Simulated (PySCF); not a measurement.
In(H)(OMe)2 (C2H7InO2), SMILES C[O][InH][O]C.

The structure is a stationary point at r2SCAN-D4/def2-SVP. The structure was generated by enumeration; whether it is a known compound was not checked. The def2 effective core potentials stand for the cores of In; spin–orbit coupling is left out. The values are those of a single conformer.

Two levels are set side by side: TDDFT-PBE/def2-SVPD (PySCF) and TDDFT-LC-ωPBE/def2-SVPD (PySCF). Vertical, same geometry. The lowest singlet is HOMO→LUMO 100 % with PBE and HOMO→LUMO+1 80 % with the other functional; states are paired by order. Differences are taken from unrounded values.

```tsv
quantity	TDDFT-LC-ωPBE
lowest singlet excitation (eV)	5.70
lowest triplet excitation (TDA) (eV)	5.28
first bright state (f over 0.05) (eV)	6.48
its oscillator strength	0.12
```

What does TDDFT-PBE give, and how far is it from TDDFT-LC-ωPBE? (Estimate from the structure and the level; the computed values follow.)


```tsv
quantity	TDDFT-PBE	TDDFT-PBE minus TDDFT-LC-ωPBE
lowest singlet excitation (eV)	3.89	-1.81
lowest triplet excitation (TDA) (eV)	3.65	-1.63
first bright state (f over 0.05) (eV)	4.69	-1.79
its oscillator strength	0.12	0.00
```

Functionals without exact exchange tend to place singlet excitations lower, as here. Differences between two approximate levels are no errors against the true value.

Rough cost on one machine, each run with all the roots and properties that it gave: TDDFT-LC-ωPBE against TDDFT-PBE about 5 times.
